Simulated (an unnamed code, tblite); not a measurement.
Complexes of Cu with 10 d electrons: vertical triplet (eV) at several levels, gas phase, relaxed structures; the unnamed code, xTB through tblite. xTB has no spin-polarisation term. Names give formal oxidation states. A dash marks a value that wasn't run or was left out as unsound. The structures are stationary points that may keep the symmetry of their start. Remarks come from the PBE and PBE0 runs and from stability tests at other levels; not every state was tested. HOMO above LUMO (over both spins in singlets and doublets, within one spin in higher multiplets; at PBE or PBE0), or a gap under 0.15 eV within one spin, warns that the state may not be the lowest or that an electron is smeared out.

```tsv
species	state	geometry	GFN1-xTB	GFN2-xTB	PBE-D4/def2-TZVP	r2SCAN-D4/def2-TZVP	PBE0-D4/def2-TZVP	remarks
Cu(PMe2H)H (C2H8CuP)	singlet	PBE-D4/def2-SVP	4.47	3.97	4.16	4.00	4.04	–
Cu(tfac)(CO) (C6H4CuF3O3)	singlet	PBE-D4/def2-SVP	2.55	2.72	2.97	2.90	2.94	gap within one spin near zero at PBE or PBE0 (triplet)
Cu(NCMe)F (C2H3CuFN)	singlet	PBE-D4/def2-SVP	3.64	3.98	4.57	4.46	4.33	–
Cu(AsH3)(SMe) (CH6AsCuS)	singlet	PBE0-D4/def2-SVP	3.83	4.11	3.48	3.51	3.74	gap within one spin near zero at PBE or PBE0 (triplet)
Cu(NH3)(SH) (CuSNH4)	singlet	r2SCAN-D4/def2-TZVP	6.07	–	3.58	3.72	3.88	–
Cu(NCMe)H (C2H4CuN)	singlet	B3LYP-D4/def2-SVP	3.96	3.63	4.44	4.23	4.23	–
```

(1) Estimate the rows for Cu(NCMe)(OtBu) (C6H12CuNO) (singlet, PBE-D4/def2-SVP geometry); Cu(THT)(CN) (C5H8CuNS) (singlet, PBE-D4/def2-SVP geometry); Cu(NCMe)Cl (C2H3ClCuN) (singlet, B3LYP-D4/def2-SVP geometry).

(1) 
| species | state | geometry | GFN1-xTB | GFN2-xTB | PBE-D4/def2-TZVP | r2SCAN-D4/def2-TZVP | PBE0-D4/def2-TZVP | remarks |
| --- | --- | --- | --- | --- | --- | --- | --- | --- |
| Cu(NCMe)(OtBu) (C6H12CuNO) | singlet | PBE-D4/def2-SVP | 3.56 | 3.55 | 3.77 | 3.75 | 3.86 | – |
| Cu(THT)(CN) (C5H8CuNS) | singlet | PBE-D4/def2-SVP | 3.99 | – | 4.40 | 4.40 | 4.62 | – |
| Cu(NCMe)Cl (C2H3ClCuN) | singlet | B3LYP-D4/def2-SVP | 4.30 | 4.31 | 4.73 | 4.70 | 4.81 | gap within one spin near zero at PBE or PBE0 (triplet) |

Over the 7 species that have every level, the mean is 3.76 at GFN1-xTB, 3.75 at GFN2-xTB, 4.02 at PBE-D4/def2-TZVP, 3.93 at r2SCAN-D4/def2-TZVP, 3.99 at PBE0-D4/def2-TZVP.

Time and hardware: 155 timed runs behind this (inputs of 7 to 21 atoms), on 1 to 4 threads of various AMD EPYC and Arm Neoverse processors, plus one NVIDIA H100 GPU for 11 of the runs. Among them: B3LYP-D4/def2-SVP relaxation in the unnamed code (2 runs, 8 atoms), 6.5 to 11 s each on 4 threads; PBE0-D4/def2-SVP relaxation in the unnamed code (10 atoms), 15 s on 4 threads; PBE-D4/def2-SVP relaxation in the unnamed code (5 runs, 8 to 21 atoms), 4.2 to 25 s each on 2 to 4 threads, plus one NVIDIA H100 GPU for one of the runs. Each time covers all that its run computed. The hosts and some GPUs were shared, and the unnamed code was a development build.
